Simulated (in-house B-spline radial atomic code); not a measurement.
Ionisation energies along the 38-electron series, configuration 1s2 2s2 2p6 3s2 3p6 3d10 4s2 4p6 4d3/2(2), as differences of self-consistent energies. Dirac energy differences include first-order Breit, QED and recoil terms. NIST's values go from ground level to ground level; the uncertainty of those that are theory runs from under 0.1 % in few-electron ions to several per cent in heavy many-electron ones. Computed with a radial B-spline atomic code at the basis-set limit: Dirac-Hartree-Fock, jj configuration that fills j = l - 1/2 first, finite nuclei.

A number in brackets counts the electrons of a j subshell.

```csv
ion,configuration after,ionisation energy (eV),IE/(q+1)² (eV),-ε less Coulomb ΔSCF (eV),Breit and QED recoil part (eV),tabulated value (eV),computed minus tabulated (eV)
Bi45+,[Kr] 4d3/2(1),2319.4,1.0961,0.96426,-1.665,2321,-2
Po46+,[Kr] 4d3/2(1),?,?,?,?,?,?
At47+,[Kr] 4d3/2(1),2507.7,1.0884,0.97321,-1.8715,2510,-2
Rn48+,[Kr] 4d3/2(1),2604.6,1.0848,0.97763,-1.9807,2606,-1
Fr49+,[Kr] 4d3/2(1),2703.3,1.0813,0.98199,-2.0941,2706,-3
Ra50+,[Kr] 4d3/2(1),2803.9,1.078,0.98631,-2.2117,2806,-2
Ac51+,[Kr] 4d3/2(1),2906.4,1.0748,0.9906,-2.3336,2908,-2
Th52+,[Kr] 4d3/2(1),3010.7,1.0718,0.99485,-2.4599,3013,-2
Pa53+,[Kr] 4d3/2(1),?,?,?,?,?,?
U54+,[Kr] 4d3/2(1),3225.0,1.0661,1.0033,-2.7259,3228,-3
Np55+,[Kr] 4d3/2(1),?,?,?,?,?,?
Pu56+,[Kr] 4d3/2(1),3446.8,1.0609,1.0116,-3.0105,3449,-2
Am57+,[Kr] 4d3/2(1),3560.6,1.0584,1.0157,-3.1599,3563,-2
Cm58+,[Kr] 4d3/2(1),3676.2,1.0561,1.0198,-3.3141,3679,-3
```

Task: Fill in the row of Po46+.

Result: ionisation energy (eV): 2412.6; IE/(q+1)² (eV): 1.0922; -ε less Coulomb ΔSCF (eV): 0.96876; Breit and QED recoil part (eV): -1.7662; tabulated value (eV): 2414; computed minus tabulated (eV): -1.

Task: Fill in the row of Pa53+.

Result: ionisation energy (eV): 3116.9; IE/(q+1)² (eV): 1.0689; -ε less Coulomb ΔSCF (eV): 0.99907; Breit and QED recoil part (eV): -2.5906; tabulated value (eV): 3119; computed minus tabulated (eV): -2.

Task: Fill in the row of Np55+.

Result: ionisation energy (eV): 3335.0; IE/(q+1)² (eV): 1.0634; -ε less Coulomb ΔSCF (eV): 1.0074; Breit and QED recoil part (eV): -2.8658; tabulated value (eV): 3338; computed minus tabulated (eV): -3.

Run times: 28 timed runs behind this needed 0.33 to 1.1 s of wall time each (median 0.51 s), on one thread (processor not recorded).
